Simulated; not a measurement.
## C15Si15H36 rod of 6 cages (charge 0, multiplicity 1)

The numbers are results of PBE-D3(BJ)/def2-SVP, not measurements.

```
Item                                           Result
--------------------------------------  -------------
HOMO                                         -5.89 eV
dipole moment                                  4.58 D
LUMO                                         -1.16 eV
HOMO–LUMO gap                                 4.73 eV
vertical ionisation energy (Delta-SCF)        7.40 eV
total energy                            -4931.4320 Ha
```

Bonded distances (Å): Si1–C2 1.900, Si1–C3 1.907, Si1–C4 1.898, Si1–H31 1.511, C2–Si5 1.898, C2–Si7 1.904, C2–H32 1.115, C3–Si6 1.897, C3–Si8 1.907, C3–Si9 1.899, C4–Si10 1.906, C4–Si11 1.901, C4–H33 1.115, Si5–C12 1.908, Si5–C19 1.904, Si5–H34 1.511, Si6–C12 1.900, Si6–H35 1.509, Si6–H36 1.509, Si7–C13 1.904, Si7–C14 1.894, Si7–C20 1.896, Si8–C13 1.900, Si8–C15 1.898, Si8–H37 1.511, Si9–C16 1.897, Si9–H38 1.509, Si9–H39 1.509, Si10–C14 1.896, Si10–C15 1.906, Si10–C21 1.897, Si11–C16 1.903, Si11–C22 1.897, Si11–H40 1.511, C12–Si17 1.908, C12–Si23 1.899, C13–Si17 1.898, C13–H41 1.115, C14–H42 1.112, C14–H43 1.112, C15–Si18 1.901, C15–H44 1.115, C16–Si18 1.903, C16–H45 1.114, Si17–C26 1.904, Si17–H46 1.511, Si18–C27 1.897, Si18–H47 1.511, C19–Si24 1.902, C19–Si28 1.898, C19–H48 1.114, C20–Si24 1.895, C20–H49 1.112, C20–H50 1.112, C21–Si25 1.897, C21–H51 1.112, C21–H52 1.112, C22–Si25 1.897, C22–H53 1.112, C22–H54 1.112, Si23–C29 1.901, Si23–H55 1.509, Si23–H56 1.509, Si24–C26 1.902, Si24–H57 1.511, Si25–C27 1.897, Si25–H58 1.511, C26–Si30 1.898, C26–H59 1.114, C27–H60 1.112, C27–H61 1.112, Si28–C29 1.900, Si28–H62 1.509, Si28–H63 1.509, C29–Si30 1.900, C29–H64 1.113, Si30–H65 1.509, Si30–H66 1.509. Angles (°): C2–Si1–C3 108.5, C2–Si1–C4 111.3, C2–Si1–H31 109.5, C3–Si1–C4 108.7, C3–Si1–H31 109.0, C4–Si1–H31 109.8, Si1–C2–Si5 110.9, Si1–C2–Si7 110.4, Si1–C2–H32 108.0, Si5–C2–Si7 110.6, Si5–C2–H32 108.0, Si7–C2–H32 108.8, Si1–C3–Si6 109.6, Si1–C3–Si8 108.6, Si1–C3–Si9 109.6, Si6–C3–Si8 109.6, Si6–C3–Si9 109.9, Si8–C3–Si9 109.6, Si1–C4–Si10 110.4, Si1–C4–Si11 111.1, Si1–C4–H33 107.9, Si10–C4–Si11 110.5, Si10–C4–H33 108.5, Si11–C4–H33 108.4, C2–Si5–C12 108.6, C2–Si5–C19 111.3, C2–Si5–H34 109.8, C12–Si5–C19 108.6, C12–Si5–H34 109.0, C19–Si5–H34 109.4, C3–Si6–C12 110.6, C3–Si6–H35 109.7, C3–Si6–H36 109.7, C12–Si6–H35 109.5, C12–Si6–H36 109.5, H35–Si6–H36 107.9, C2–Si7–C13 106.3, C2–Si7–C14 109.6, C2–Si7–C20 109.4, C13–Si7–C14 109.6, C13–Si7–C20 109.4, C14–Si7–C20 112.3, C3–Si8–C13 108.5, C3–Si8–C15 108.7, C3–Si8–H37 109.0, C13–Si8–C15 111.3, C13–Si8–H37 109.5, C15–Si8–H37 109.8, C3–Si9–C16 109.1, C3–Si9–H38 109.6, C3–Si9–H39 109.6, C16–Si9–H38 110.4, C16–Si9–H39 110.4, H38–Si9–H39 107.8, C4–Si10–C14 109.4, C4–Si10–C15 106.5, C4–Si10–C21 109.7, C14–Si10–C15 109.4, C14–Si10–C21 111.9, C15–Si10–C21 109.7, C4–Si11–C16 107.0, C4–Si11–C22 109.9, C4–Si11–H40 109.9, C16–Si11–C22 110.0, C16–Si11–H40 109.7, C22–Si11–H40 110.2, Si5–C12–Si6 109.4, Si5–C12–Si17 108.6, Si5–C12–Si23 109.8, Si6–C12–Si17 109.4, Si6–C12–Si23 109.9, Si17–C12–Si23 109.8, Si7–C13–Si8 110.4, Si7–C13–Si17 110.6, Si7–C13–H41 108.8, Si8–C13–Si17 110.9, Si8–C13–H41 108.0, Si17–C13–H41 108.0, Si7–C14–Si10 112.0, Si7–C14–H42 109.4, Si7–C14–H43 109.4, Si10–C14–H42 109.4, Si10–C14–H43 109.4, H42–C14–H43 107.1, Si8–C15–Si10 110.4, Si8–C15–Si18 111.1, Si8–C15–H44 107.9, Si10–C15–Si18 110.5, Si10–C15–H44 108.5, Si18–C15–H44 108.4, Si9–C16–Si11 110.7, Si9–C16–Si18 110.7, Si9–C16–H45 108.1, Si11–C16–Si18 110.0, Si11–C16–H45 108.6, Si18–C16–H45 108.6, C12–Si17–C13 108.6, C12–Si17–C26 108.6, C12–Si17–H46 109.0, C13–Si17–C26 111.3, C13–Si17–H46 109.8, C26–Si17–H46 109.4, C15–Si18–C16 107.0, C15–Si18–C27 109.9, C15–Si18–H47 109.9, C16–Si18–C27 110.0, C16–Si18–H47 109.7, C27–Si18–H47 110.2, Si5–C19–Si24 109.9, Si5–C19–Si28 110.6, Si5–C19–H48 108.0, Si24–C19–Si28 111.0, Si24–C19–H48 108.7, Si28–C19–H48 108.5, Si7–C20–Si24 111.6, Si7–C20–H49 109.5, Si7–C20–H50 109.5, Si24–C20–H49 109.5, Si24–C20–H50 109.5, H49–C20–H50 107.1, Si10–C21–Si25 111.8, Si10–C21–H51 109.1, Si10–C21–H52 109.1, Si25–C21–H51 109.9, Si25–C21–H52 109.9, H51–C21–H52 107.0, Si11–C22–Si25 111.4, Si11–C22–H53 109.2, Si11–C22–H54 109.3, Si25–C22–H53 110.0, Si25–C22–H54 109.9, H53–C22–H54 106.9, C12–Si23–C29 109.0, C12–Si23–H55 109.8, C12–Si23–H56 109.8, C29–Si23–H55 110.1, C29–Si23–H56 110.1, H55–Si23–H56 108.0, C19–Si24–C20 109.8, C19–Si24–C26 107.0, C19–Si24–H57 109.8, C20–Si24–C26 109.8, C20–Si24–H57 110.5, C26–Si24–H57 109.8, C21–Si25–C22 108.2, C21–Si25–C27 108.2, C21–Si25–H58 110.7, C22–Si25–C27 108.3, C22–Si25–H58 110.6, C27–Si25–H58 110.6, Si17–C26–Si24 109.9, Si17–C26–Si30 110.6, Si17–C26–H59 108.0, Si24–C26–Si30 111.0, Si24–C26–H59 108.7, Si30–C26–H59 108.5, Si18–C27–Si25 111.4, Si18–C27–H60 109.2, Si18–C27–H61 109.3, Si25–C27–H60 110.0, Si25–C27–H61 109.9, H60–C27–H61 106.9, C19–Si28–C29 107.6, C19–Si28–H62 110.5, C19–Si28–H63 110.4, C29–Si28–H62 110.2, C29–Si28–H63 110.3, H62–Si28–H63 107.9, Si23–C29–Si28 110.2, Si23–C29–Si30 110.2, Si23–C29–H64 108.4, Si28–C29–Si30 110.4, Si28–C29–H64 108.8, Si30–C29–H64 108.8, C26–Si30–C29 107.6, C26–Si30–H65 110.5, C26–Si30–H66 110.4, C29–Si30–H65 110.2, C29–Si30–H66 110.3, H65–Si30–H66 107.9.
Charge 0, spin multiplicity 1.
